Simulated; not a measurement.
Species: Hf2+. Configuration: [Xe] 4f14 5d2 (the NIST ground configuration).

All-electron calculation, scalar-relativistic Kohn-Sham, B86b exchange with PBE correlation, spin-polarised, spherical densities, finite nucleus; open shells are filled with parallel spins first (spin-orbit coupling, left out, can overturn this in heavy ions); Fermi nuclear charge, rms radius 5.347 fm. Program: a radial shooting solver on a logarithmic mesh with Libxc functionals.

Energy parts (eV):
part                       energy
total                  -410253.91
kinetic                 449363.09
electron-nucleus      -1010881.48
Hartree                 159656.98
exchange-correlation     -8392.50

Orbitals (lengths in bohr, moments of r in powers of bohr; r(max) is where P^2 peaks):
| orbital | occ. | eigenvalue (eV) | <r^4> | <r^2> | <1/r> | r(max) |
|---|---|---|---|---|---|---|
| 1s up | 1 | -65286.19 | 6.622e-07 | 0.0004951 | 83.79 | 0.01190 |
| 1s down | 1 | -65286.19 | 6.622e-07 | 0.0004951 | 83.79 | 0.01190 |
| 2s up | 1 | -11178.19 | 0.0001007 | 0.007641 | 19.57 | 0.06807 |
| 2s down | 1 | -11178.13 | 0.0001007 | 0.007641 | 19.57 | 0.06807 |
| 2p up | 3 | -9818.917 | 0.00007814 | 0.006284 | 17.85 | 0.05567 |
| 2p down | 3 | -9818.865 | 0.00007814 | 0.006284 | 17.85 | 0.05567 |
| 3s up | 1 | -2558.634 | 0.003731 | 0.04977 | 7.239 | 0.1921 |
| 3s down | 1 | -2558.632 | 0.003731 | 0.04977 | 7.239 | 0.1921 |
| 3p up | 3 | -2152.368 | 0.003986 | 0.05040 | 6.713 | 0.1898 |
| 3p down | 3 | -2152.363 | 0.003986 | 0.05040 | 6.713 | 0.1898 |
| 3d up | 5 | -1670.980 | 0.003093 | 0.04186 | 6.350 | 0.1546 |
| 3d down | 5 | -1670.948 | 0.003093 | 0.04186 | 6.350 | 0.1546 |
| 4s up | 1 | -527.5070 | 0.08907 | 0.2475 | 3.066 | 0.4374 |
| 4s down | 1 | -527.4722 | 0.08907 | 0.2476 | 3.066 | 0.4374 |
| 4p up | 3 | -394.1892 | 0.1187 | 0.2817 | 2.792 | 0.4582 |
| 4p down | 3 | -394.1590 | 0.1187 | 0.2817 | 2.792 | 0.4582 |
| 4d up | 5 | -221.7406 | 0.1798 | 0.3323 | 2.475 | 0.4710 |
| 4d down | 5 | -221.6999 | 0.1795 | 0.3322 | 2.476 | 0.4710 |
| 4f up | 7 | -31.9305 | 0.9760 | 0.5983 | 1.914 | 0.4547 |
| 4f down | 7 | -31.7477 | 0.9160 | 0.5860 | 1.922 | 0.4545 |
| 5s up | 1 | -82.3544 | 3.155 | 1.456 | 1.169 | 1.017 |
| 5s down | 1 | -81.5922 | 3.087 | 1.442 | 1.175 | 1.014 |
| 5p up | 3 | -51.0865 | 6.520 | 2.047 | 0.9724 | 1.162 |
| 5p down | 3 | -49.9913 | 6.337 | 2.018 | 0.9806 | 1.156 |
| 5d up | 2 | -17.3561 | 48.60 | 5.207 | 0.6107 | 1.645 |
| 5d down | 0 | -15.7848 | 48.74 | 5.186 | 0.6150 | 1.625 |

The highest occupied level is 5d up at -17.356 eV. For comparison, the ionisation energy in NIST's Atomic Spectra Database is 22.55 eV (theoretical). In exact Kohn-Sham theory the highest level is minus the ionisation energy, but local and semilocal functionals leave it too shallow, through self-interaction and a potential that decays too fast; potentials with the right tail come closer. The electron density at the nucleus is 1.282e+06 e/bohr^3 (large components only). Summed over all electrons, <r^2> = 40.18 bohr^2, which gives a Langevin (diamagnetic) susceptibility term of -31.8 x 10^-6 cm^3/mol. Spin moment in Bohr magnetons: 2. The spin density at the nucleus is -8.613 e/bohr^3 (1s -0.009, 2s -0.455, 3s 0.175, 4s 0.458, 5s -8.783). The density falls to 0.001 e/bohr^3 at r = 3.70 bohr.

The calculation behind this took 0.39 s of wall time on one thread (processor not recorded).
